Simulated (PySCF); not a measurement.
**Quadrupole couplings in `[PH3]->[Pt+]1234([Cl])<-[cH]5[cH]->1[cH]->2[cH-]->3[cH]->45`, C₅H₈ClPPt**

Geometry (Å), atoms numbered from 1 in this order:
```xyz
16

Pt    0.268   -0.287   -0.662
C    -0.757   -0.086    1.294
C    -0.182    1.257    1.419
C     1.183    1.130    1.366
C     1.505   -0.296    1.249
C     0.309   -1.039    1.408
H    -1.816   -0.319    1.407
H    -0.752    2.185    1.429
H     1.915    1.935    1.329
H     2.513   -0.711    1.236
H     0.216   -2.119    1.505
Cl    1.903   -0.287   -2.328
P    -1.251   -0.328   -2.277
H    -1.939   -1.548   -2.504
H    -0.778   -0.063   -3.585
H    -2.371    0.543   -2.219
```

Level of theory for the field gradients with picture change: PBE0/pcSseg-1 (x2c-TZVPall-2c with s functions decontracted on Pt, pcSseg-1 with s functions decontracted on P, pcSseg-1 with s functions decontracted on Cl), 2c X2C, spin–orbit coupling included (SNSO), no solvent, Gaussian nuclear model, PBE0-D3(BJ)/def2-SVP geometry (PySCF integrals, density fitting).

Quadrupole moments (barn): 35Cl -0.08165.

Task: Give Vzz, the asymmetry η and eQq/h.

Result: 
| nucleus | atoms | Vzz (au) | η | eQq/h (MHz) |
| --- | --- | --- | --- | --- |
| 35Cl | Cl12 | 2.668 | 0.07 | -51.2 |

Task: Where would the pure NQR of 35Cl at Cl12 lie?

Result: I = 3/2: ν = ½|eQq/h|(1 + η²/3)^½ = 26 MHz, an estimate for the free molecule; solids mostly lie some per cent lower.

Task: What do the heavy atoms' gradients become without picture change?

Result: 
| atoms | with picture change | without |
| --- | --- | --- |
| Pt1 | -2.456 | -2.950 |

Vzz in au. Without picture change the untransformed operator acts on decoupled orbitals, whose amplitude near the nucleus is too large.

The PySCF run behind this (16 atoms in its input) took 12 min of wall time on one thread of Intel Xeon Platinum 8581C, with a peak memory of 2.4 GiB. The host was shared with other jobs.
